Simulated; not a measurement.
A set of 12 reactions (redistribution), with CCSD(T)/CBS values in kJ/mol:

```csv
reaction,ΔE
`O[Si]1(Cl)C=N1` + `OBS` → `O[SiH]1C=N1` + `OB(S)Cl`,5.9
`[CH3][Ga]([SiH3])[SH]` + `[Cl][Al]([Cl])[Br]` → `[CH3][Ga]([SH])[Br]` + `[SiH3][Al]([Cl])[Cl]`,24.0
`[OH][SnH2][O][SiH3]` + `N[SiH2][SiH2]Cl` → `[OH][SnH2][SiH2]Cl` + `N[SiH2]O[SiH3]`,-98.4
`OP[SiH3]` + `N=C(O)[SiH2][SeH]` → `OP[SiH2][SeH]` + `N=C(O)[SiH3]`,-17.1
`[NH2][AlH][SiH](F)[SiH3]` + `O[SiH3]` → `[NH2][AlH][SiH3]` + `O[SiH](F)[SiH3]`,-30.4
`OB[SiH2][AlH2]` + `[NH2][AlH][CH2][SiH3]` → `[AlH2][SiH2]BC[SiH3]` + `[NH2][AlH][OH]`,-14.4
`C[O][Ga]([NH2])[F]` + `N[SiH2]P` → `[NH2][Ga]([NH2])[F]` + `CO[SiH2]P`,-35.2
`C[Si](S)(Cl)Cl` + `C#[C][AlH][OH]` → `C#C[Si](C)(Cl)Cl` + `[OH][AlH][SH]`,-28.3
`[SiH3][SiH2][O][SnH3]` + `B[CH2][GeH2][Cl]` → `Cl[SiH2][O][SnH3]` + `B[CH2][GeH2][SiH3]`,-67.4
`CC[O][Ge]([Cl])([O]CC)[O]CC` + `NB(F)F` → `CC[O][Ge]([F])([O]CC)[O]CC` + `NB(F)Cl`,68.7
`O=C[SiH](O)Cl` + `[GeH3][SnH3]` → `O=C[SiH](O)[SnH3]` + `[Cl][GeH3]`,78.1
`C[SiH](O)C=O` + `OC(F)[SiH3]` → `C[SiH](O)F` + `O=CC(O)[SiH3]`,-242.2
```

Isolated molecules relaxed with PBE0-D4/def2-TZVP; ΔE leaves out vibrations. CBS: MP2 limit from def2 TZ/QZ plus the TZ coupled-cluster correction, frozen cores. This one scheme is used for every species. DFT in def2-TZVPP. B3LYP here is the variant with VWN-RPA as its local correlation; programs differ in this. Elements past krypton have def2 core potentials. For Br, Ga, Ge, Se, Sn outer-core shells are correlated without core-valence functions, which leaves a few kJ/mol of doubt a bond. Scalar relativity is left out up to krypton. Each species was taken in one conformer, which may not be the lowest.

Give the mean, mean absolute and largest difference (level minus CCSD(T)/CBS, kJ/mol) for: PBE-D4, r2SCAN-D4, B3LYP-D4, B2PLYP, r2SCAN, PBE0, HF/def2-TZVPP, SCS-MP2/def2-TZVPP, CCSD/def2-TZVPP, CCSD(T)/def2-TZVPP, HF/def2-QZVPP, HF/CBS(def2), MP2/CBS(def2), CCSD/CBS(def2). (Estimate.)

The program gave:
| level | mean | mean absolute | largest |
| --- | --- | --- | --- |
| PBE-D4 | 1.2 | 5.5 | 15.4 |
| r2SCAN-D4 | -0.6 | 1.8 | -5.2 |
| B3LYP-D4 | 1.0 | 3.8 | 9.5 |
| B2PLYP | 0.3 | 3.2 | 8.5 |
| r2SCAN | -0.6 | 2.1 | 5.0 |
| PBE0 | 0.5 | 4.3 | 8.3 |
| HF/def2-TZVPP | 1.3 | 6.9 | 26.4 |
| SCS-MP2/def2-TZVPP | -0.2 | 2.3 | 5.1 |
| CCSD/def2-TZVPP | 0.3 | 2.9 | 7.1 |
| CCSD(T)/def2-TZVPP | 0.3 | 2.4 | 4.1 |
| HF/def2-QZVPP | 1.0 | 6.5 | 26.5 |
| HF/CBS(def2) | 0.9 | 6.5 | 26.6 |
| MP2/CBS(def2) | -1.8 | 3.3 | -13.3 |
| CCSD/CBS(def2) | 0.0 | 0.8 | 2.9 |

The largest T1 diagnostic in the set is 0.015, for `OB[SiH2][AlH2]` (customary mark 0.02).

CCSD(T)/CBS is a level of theory with its own doubt, and the functionals carry their triple-zeta basis error, so these figures describe this set and don't rank the functionals.

Wall-clock times of runs on species here (4 to 26 atoms): PBE-D4/def2-TZVPP single point (48 runs), 0.85 to 7 s each on 2 to 11 threads, plus one NVIDIA H100 GPU for 2 of the runs; B3LYP-D4/def2-TZVPP single point (48 runs), 1.1 to 11 s each on 2 to 11 threads, plus one NVIDIA H100 GPU for 2 of the runs; r2SCAN-D4/def2-TZVPP single point (48 runs), 1.4 to 18 s each on 2 to 11 threads, plus one NVIDIA H100 GPU for 2 of the runs; MP2/def2-QZVPP single point (47 runs), 4.2 to 41 s each on 2 to 11 threads, plus one NVIDIA H100 GPU for 3 of the runs; PBE0-D4/def2-TZVP relaxation (48 runs), 4.6 s to 7.6 min each on 2 to 11 threads, plus one NVIDIA H100 GPU for 3 of the runs; PBE0-D4/def2-TZVP vibrational analysis (35 runs), 14 s to 11 min each on 2 to 4 threads. They ran on various AMD EPYC, Arm Neoverse and Intel Xeon processors (where recorded). Some hosts and some GPUs were shared, and the program was a development build.
